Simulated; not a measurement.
Values are calculated unless marked as measured or tabulated.
All-electron atom: Dy III in [Xe] 4f10. Code: a radial shooting solver on a logarithmic mesh with Libxc functionals. Model: scalar-relativistic Kohn-Sham, PBE, spin-polarised, spherical densities, point nucleus; open shells are filled with parallel spins first (spin-orbit coupling, left out, can overturn this in heavy ions).

X-ray form factor f0, the Fourier transform of the density (f0(0) = 64):

sin(theta)/lambda (1/angstrom)  f0 (electrons)
0.05                                    63.306
0.1                                     61.357
0.15                                    58.487
0.2                                     55.106
0.25                                    51.577
0.3                                     48.151
0.4                                     42.067
0.5                                     37.075
0.6                                     32.925
0.8                                     26.382
1                                       21.732
1.25                                    18.009
1.5                                     15.641
2                                       12.092

Timing: the calculation behind this needed 0.51 s (wall time) on one thread (processor not recorded).
